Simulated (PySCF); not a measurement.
## Broadened absorption spectrum of [C3H13NPSi]+

Compound: C3H13NPSi (charge +1).
SMILES: `CC(C)[Si@H]([NH3+])P`

The calculation used PySCF, TDDFT wB97X-D/def2-SVPD, vertical, gas phase, core orbitals frozen in the response. The structure is a single GFN2-xTB conformer in the gas phase; no vibrational or solvent corrections. Torsions of this conformer, `[CH3:1][CH:2]([CH3:3])[Si@H:4]([NH3+:5])[PH2:6]`: C1–C2–Si4–N5 68°, H–P6–Si4–C2 -69°, H–P6–Si4–C2 -164°.

Computed states:

| state | E (eV) | f |
| --- | --- | --- |
| S1 | 6.15 | 0.028 |
| S2 | 6.68 | 0.017 |
| S3 | 6.93 | 0.193 |
| S4 | 7.39 | 0.055 |
| S5 | 7.51 | 0.061 |
| S6 | 7.77 | 0.013 |
| S7 | 8.01 | 0.0027 |
| S8 | 8.12 | 0.0086 |

Each state is given a Gaussian of 0.4 eV full width at half maximum, with ε(max) = 2.175×10⁸ f / Δν̃ (Δν̃ the width in cm⁻¹). The width is an assumption, not a result. The curve ends short of the highest state used, and states not computed would add to its high-energy end.

Task: What does the envelope look like, and where are its maxima?

Result: 
(λ (nm), ε (L mol⁻¹ cm⁻¹)): (165.0, 7338), (166.3, 7693), (167.7, 7415), (169.1, 6749), (170.4, 6237), (171.8, 6294), (173.1, 7156), (174.5, 8867), (175.9, 10926), (177.2, 12569), (178.6, 13487), (179.9, 13298), (181.3, 12045), (182.7, 10063), (184.0, 7979), (185.4, 5852), (186.8, 4082), (188.1, 2836), (189.5, 1905), (190.8, 1368), (192.2, 1073), (193.6, 1004), (194.9, 1088), (196.3, 1278), (197.6, 1491), (199.0, 1703), (200.4, 1846), (201.7, 1886), (203.1, 1822), (204.4, 1674), (205.8, 1445), (207.2, 1180), (208.5, 932), (209.9, 688), (211.2, 496), (212.6, 334), (214.0, 214), (215.3, 137), (216.7, 81), (218.0, 48), (219.4, 26), (220.8, 14), (222.1, 7), (223.5, 4)

Maxima: 202 nm (6.15 eV), ε about 1900, made up of S1 (100%); 179 nm (6.93 eV), ε about 14000, made up of S3 (96%); 166 nm (7.45 eV), ε about 7700, made up of S4 (46%) and S5 (51%) (ε in L mol⁻¹ cm⁻¹; maxima over ε = 5, shares over 10%).

Task: On this curve, what absorbance would a 10⁻⁴ mol/L sample give at 193 nm over a 1 cm path?

Result: 193 nm is 6.424 eV, where ε is about 1000 L mol⁻¹ cm⁻¹, so A = ε c l ≈ 0.1 (Beer–Lambert, with the gas-phase spectrum and the assumed width).

Task: Coming from long wavelengths, where does ε first pass 100 L mol⁻¹ cm⁻¹?

Result: At about 216 nm (5.74 eV), 0.41 eV below S1.

Task: What would ε be at 6.93 eV, the highest of these maxima, with half the width (0.2 eV)?

Result: About 26100 L mol⁻¹ cm⁻¹ against 13500, a factor of about 1.9; a lone state at its own centre would give exactly 2.

The run took 90 s wall on Arm Neoverse N1, one thread, shared host, and the process peaked at 0.98 GiB of memory.
